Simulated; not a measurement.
Results at the PBE0-D4/def2-TZVP geometry: HOMO–LUMO gap (B3LYP/def2-TZVPP) 7.45 eV; size of the dipole moment (ωB97M-V/def2-TZVPP) 3.85 D; size of the dipole moment (B3LYP/def2-TZVPP) 3.87 D.

Each molecule was computed in one conformer, which needn't be the lowest.

Question: Which molecule gave them?
A. `[F][Zr]([F])([I])[I]`
B. `C[O][Zr]([OH])([F])[Se]C`
C. `C#[C][Zr]([F])([Cl])[Cl]`
D. `CC[O][Zr]([Cl])([O]CC)[O]CC`

Answer: D. The others give `C#[C][Zr]([F])([Cl])[Cl]`: 5.62, 1.52, 1.63; `[F][Zr]([F])([I])[I]`: 5.06, 0.11, 0.37; `C[O][Zr]([OH])([F])[Se]C`: 5.19, 3.22, 3.13.

B3LYP here is the variant with VWN-RPA as its local correlation; programs differ in this.

Wall-clock times of runs on species here: PBE0-D4/def2-TZVP vibrational analysis (3 runs), 55 s to 2.5 min each. They ran on 2 to 4 threads of Arm Neoverse V1 or Intel Xeon 6975P-C (where recorded), plus one NVIDIA H100 GPU for one of the runs. Some shared hosts and GPUs; development build.
